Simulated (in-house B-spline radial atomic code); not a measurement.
Orbital energies and mean radii along the 103-electron series, configuration [Rn] 5f14 6d3. The effective charge is n√(-2ε), a non-relativistic measure. Computed with a radial B-spline atomic code at the basis-set limit: non-relativistic Hartree-Fock, average of the configuration, point nuclei.

For ions that NIST doesn't list, the configuration is carried over from the isoelectronic series.

This level leaves out relativity, spin-orbit splitting included, which matters for heavy ions.

| ion | Z | energy of 4f (Eh) | mean radius of 4f (bohr) | energy of 5d (Eh) | mean radius of 5d (bohr) | energy of 6d (Eh) | mean radius of 6d (bohr) | energy of 5f (Eh) | mean radius of 5f (bohr) | effective charge of 4f |
| --- | --- | --- | --- | --- | --- | --- | --- | --- | --- | --- |
| Sg3+ | 106 | -32.955 | 0.27206 | -9.3737 | 0.66854 | -1.3147 | 1.9191 | -3.092 | 0.80874 | 32.474 |
| Bh4+ | 107 | -34.978 | 0.26796 | -10.401 | 0.65561 | -1.8277 | 1.7771 | -3.9253 | 0.78088 | 33.456 |
| Hs5+ | 108 | -37.088 | 0.26398 | -11.49 | 0.64311 | -2.3852 | 1.6663 | -4.8209 | 0.75549 | 34.45 |
| Mt6+ | 109 | -39.28 | 0.26013 | -12.638 | 0.63102 | -2.9843 | 1.5756 | -5.7744 | 0.73219 | 35.454 |
| Ds7+ | 110 | -41.551 | 0.25638 | -13.841 | 0.61935 | -3.6227 | 1.4989 | -6.7832 | 0.71068 | 36.464 |
| Rg8+ | 111 | -43.9 | 0.25274 | -15.097 | 0.60806 | -4.2988 | 1.4324 | -7.845 | 0.69073 | 37.48 |
| Cn9+ | 112 | -46.323 | 0.24921 | -16.405 | 0.59716 | -5.0114 | 1.3739 | -8.9583 | 0.67215 | 38.501 |
| Fl11+ | 114 | -51.39 | 0.24243 | -19.168 | 0.57645 | -6.5424 | 1.2746 | -11.334 | 0.63845 | 40.552 |
| Mc12+ | 115 | -54.032 | 0.23918 | -20.623 | 0.5666 | -7.3592 | 1.2318 | -12.595 | 0.6231 | 41.582 |
| Lv13+ | 116 | -56.745 | 0.23602 | -22.124 | 0.55709 | -8.2095 | 1.1926 | -13.903 | 0.60861 | 42.613 |
| Ts14+ | 117 | -59.528 | 0.23294 | -23.672 | 0.54788 | -9.0928 | 1.1566 | -15.258 | 0.59489 | 43.645 |
| Og15+ | 118 | -62.381 | 0.22994 | -25.266 | 0.53897 | -10.009 | 1.1232 | -16.659 | 0.5819 | 44.679 |

Question: How does the screening of 4f change?

Answer: Z less the effective charge goes from 73.53 at Z = 106 to 73.32 at Z = 118.

Time and hardware: 12 timed runs behind this took 0.1 to 0.34 s of wall time each (median 0.16 s), on one thread (processor not recorded).
